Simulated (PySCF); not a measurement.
Cartesian coordinates (Å):
```xyz
29

Zr     0.2428     0.0594    -0.1285
N     -1.6143     0.1015    -0.9721
C     -2.7402     1.0007    -0.8553
C     -1.8766    -1.0721    -1.7864
H     -3.0560     1.4016    -1.8490
H     -3.6336     0.4972    -0.4111
H     -2.4835     1.8672    -0.2131
H     -2.7211    -1.6853    -1.3891
H     -2.1185    -0.8088    -2.8451
H     -0.9845    -1.7415    -1.8156
N      1.6326     0.0662    -1.6218
C      2.9928     0.0307    -1.1141
C      1.5409     0.0086    -3.0635
H      3.5373    -0.8945    -1.4214
H      3.5961     0.9073    -1.4550
H      2.9999     0.0475     0.0014
H      2.0532     0.8757    -3.5469
H      2.0126    -0.9167    -3.4762
H      0.4812     0.0245    -3.3888
N      0.4868     1.7455     0.9936
C      1.4578     2.8164     0.9827
C     -0.4678     1.8237     2.0854
H      0.9722     3.8162     0.8707
H      2.0535     2.8504     1.9278
H      2.1658     2.6936     0.1384
H      0.0278     1.8025     3.0859
H     -1.0932     2.7485     2.0371
H     -1.1700     0.9571     2.0604
Br     0.5155    -2.0481     1.3449
```
Charge 0, multiplicity 1.

Problem. What dipole moment, total energy and LUMO does PySCF with TPSSh-D3(BJ)/def2-TZVP // PBE-D3(BJ)/def2-SVP give?

Solution. 
```json
{
  "dipole_moment": "3.58 D",
  "total_energy": "-3025.2346 Ha",
  "LUMO": "-0.77 eV"
}
```
